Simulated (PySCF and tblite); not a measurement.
The numbers below are computed, except where a source is named.
5 regioisomers of C5H3BrO2S:

| isomer | SMILES |
| --- | --- |
| A | [O:1]=[c:2]1[cH:3][c:4]([SH:5])[cH:6][c:7]([Br:8])[o:9]1 |
| B | [O:1]=[c:2]1[o:3][cH:4][cH:5][c:6]([SH:7])[c:8]1[Br:9] |
| C | [O:1]=[c:2]1[cH:3][c:4]([SH:5])[c:6]([Br:7])[cH:8][o:9]1 |
| D | [O:1]=[c:2]1[cH:3][c:4]([Br:5])[cH:6][c:7]([SH:8])[o:9]1 |
| E | [O:1]=[c:2]1[o:3][c:4]([Br:5])[cH:6][cH:7][c:8]1[SH:9] |

Protocol: conformer search, at most 2 conformers an isomer, GFN2-xTB geometries, energies PBE0/pcSseg-1 (D3(BJ) added where defined), GIAO shieldings PBE0/pcSseg-1, weights at 298.15 K with GFN2-xTB thermal terms. Programs: PySCF with density fitting and tblite.

**Question.** What shifts does each isomer give (ppm)?

**Answer.** 
A: ¹H (against TMS): 6.08 (H6, 1H), 5.91 (H3, 1H). ¹³C (against TMS): 166.9 (C7), 162.7 (C4), 160.3 (C2), 112.6 (C6), 110.4 (C3).

B: ¹H (against TMS): 7.45 (H4, 1H), 6.06 (H5, 1H). ¹³C (against TMS): 161.5 (C6), 159.3 (C2), 155.3 (C4), 127.6 (C8), 110.6 (C5).

C: ¹H (against TMS): 7.73 (H8, 1H), 6.26 (H3, 1H). ¹³C (against TMS): 163.8 (C4), 159.8 (C2), 159.1 (C8), 120.4 (C6), 114.5 (C3).

D: ¹H (against TMS): 6.23 (H3, 1H), 6.12 (H6, 1H). ¹³C (against TMS): 170.7 (C7), 164.0 (C4), 160.6 (C2), 116.6 (C3), 109.6 (C6).

E: ¹H (against TMS): 7.32 (H7, 1H), 6.48 (H6, 1H). ¹³C (against TMS): 164.7 (C2), 158.3 (C4), 137.4 (C7), 134.7 (C8), 116.3 (C6). H not on carbon is left out.

Spin–orbit effects of the heavy atoms on shieldings are missing. Other tautomers (keto or thione forms) aren't considered and may dominate. H on N, O and S are left out: they exchange, and hydrogen bonds move them by several ppm. At a carbon that bears Br the missing effect is some 10 ppm, beside I tens of ppm. Shifts are unscaled: against experiment ¹³C can be off by 15 ppm or more and ¹H by 0.8 ppm. The minima are those of GFN2-xTB; planar forms about aryl–S or allylic bonds may be saddles in DFT. The search found a single conformer for at least one isomer; other rotamers may be missing.

Run time: the run behind this (12 atoms in its input) took 7.9 min (wall time) on one thread of Arm Neoverse V1, with a peak memory of 1.1 GiB. The host was shared with other jobs.
